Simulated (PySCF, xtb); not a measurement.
C₇H₈, SMILES C1=CC2C=CC1C2.

GFN2-xTB in xtb at its own geometry gives an orbital gap of 4.39 eV and a dipole moment of 0.17 D.

Geometry: ωB97X-D3(BJ)/def2-SVP. One conformer was computed; it need not be the lowest.

Question: What does M06-2X/def2-TZVP in PySCF give? (An estimate is asked for; the answer gives what the named calculation found.)

Answer: gap 8.19 eV (levels -7.67 and 0.53 eV), dipole 0.07 D.
